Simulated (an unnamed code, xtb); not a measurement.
## Two isomers of C5H5BrN2

Structure a: `Cc1ncncc1Br`, a singlet. Structure b: `C=Cc1nc(Br)c[nH]1`, a singlet. Both are isolated molecules in the gas phase, relaxed with B3LYP/def2-SVP, each in the lowest conformer that the search found.

a (Å):

```xyz
13

C    -0.8814    0.6613    2.5222
C    -0.1238    0.7452    1.2295
C     1.8968    0.8099    0.1414
C     0.0535    0.9056   -1.1676
C    -0.7512    0.8322   -0.0289
Br   -2.6447    0.8517   -0.2094
N     1.2156    0.7362    1.2837
N     1.3839    0.8945   -1.0861
H    -1.5368    1.5375    2.6533
H    -0.1681    0.6084    3.3541
H    -1.5340   -0.2267    2.5396
H     2.9906    0.8000    0.2206
H    -0.3978    0.9747   -2.1637
```

b (Å):

```xyz
13

C    -1.9915    2.3496    2.3976
C    -2.1075    2.2281    1.0673
C    -1.3463    1.2786    0.2656
C    -0.0090   -0.2517   -0.3929
C    -0.6345    0.1956   -1.5416
Br    1.2967   -1.6107   -0.3037
N    -0.4446    0.4092    0.7027
N    -1.4880    1.1769   -1.0960
H    -1.2950    1.7173    2.9540
H    -2.5861    3.0784    2.9525
H    -2.8084    2.8662    0.5171
H    -0.5429   -0.0931   -2.5841
H    -2.1126    1.7283   -1.6729
```

Quicker runs give these differences E(b) − E(a): GFN2-xTB +0.483 eV; HF/STO-3G +0.932 eV (at GFN2-xTB geometries); r2SCAN-D4/def2-SVP +0.494 eV (at GFN2-xTB geometries).

Question: Estimate E(b) − E(a) at the level CCSD(T)/def2-SVP + ΔMP2/def2-TZVPP.

Answer: Calculated at CCSD(T)/def2-SVP + ΔMP2/def2-TZVPP: E(b) − E(a) = +0.548 eV, so structure a lies lower.

Level by level:

```json
{"level": "GFN2-xTB", "geometry": "GFN2-xTB", "E(b) − E(a) (eV)": "+0.483", "departure from the last row (eV)": "−0.066", "job, with rough time for the two": "optimisation"}
{"level": "HF/STO-3G", "geometry": "GFN2-xTB", "E(b) − E(a) (eV)": "+0.932", "departure from the last row (eV)": "+0.384", "job, with rough time for the two": "single point, 0.58 s"}
{"level": "r2SCAN-D4/def2-SVP", "geometry": "GFN2-xTB", "E(b) − E(a) (eV)": "+0.494", "departure from the last row (eV)": "−0.055", "job, with rough time for the two": "single point, 5.5 s"}
{"level": "B3LYP/def2-SVP", "geometry": "B3LYP/def2-SVP", "E(b) − E(a) (eV)": "+0.477", "departure from the last row (eV)": "−0.072", "job, with rough time for the two": "optimisation, 35 s"}
{"level": "HF/def2-SVP", "geometry": "B3LYP/def2-SVP", "E(b) − E(a) (eV)": "+0.663", "departure from the last row (eV)": "+0.115", "job, with rough time for the two": "part of the CCSD(T) run"}
{"level": "MP2/def2-SVP", "geometry": "B3LYP/def2-SVP", "E(b) − E(a) (eV)": "+0.507", "departure from the last row (eV)": "−0.042", "job, with rough time for the two": "part of the CCSD(T) run"}
{"level": "CCSD(T)/def2-SVP", "geometry": "B3LYP/def2-SVP", "E(b) − E(a) (eV)": "+0.543", "departure from the last row (eV)": "−0.006", "job, with rough time for the two": "single point"}
{"level": "CCSD(T)/def2-SVP + ΔMP2/def2-TZVPP", "geometry": "B3LYP/def2-SVP", "E(b) − E(a) (eV)": "+0.548", "departure from the last row (eV)": "", "job, with rough time for the two": "single point, 3 min"}
```

As drawn, b has 1 C=C, 1 N–H in place of 1 C∷C, 1 C–H (∷ is an aromatic bond). Structure a has a 6-membered ring (with an aromatic ring), b a 5-membered ring (with an aromatic ring).

None of the levels shown reverses the order. The largest departure from CCSD(T)/def2-SVP + ΔMP2/def2-TZVPP is that of HF/STO-3G, 0.384 eV. The last row adds to CCSD(T) the change of the MP2 difference between the two basis sets, here +0.006 eV.

With thermal terms from frequencies at re-optimised GFN2-xTB minima (ideal gas, soft modes damped towards free rotors, one conformer each, 298.15 K, 1 atm): the zero-point term adds 0.000 eV; ΔH is +0.550 and ΔG +0.543 eV.

The correlated steps freeze 16 core orbitals; the filled d shell of Br is correlated, in a basis made for valence electrons. Run with the unnamed code, xtb 6.7.1; the last row on 4 threads of Arm Neoverse V1 on a shared host.

Wall times with 13 atoms in the input: unnamed code (10 runs), 0.28 to 74 s each. They ran on 4 threads of Arm Neoverse V1. The machines were shared with other jobs. The unnamed code was a development build.
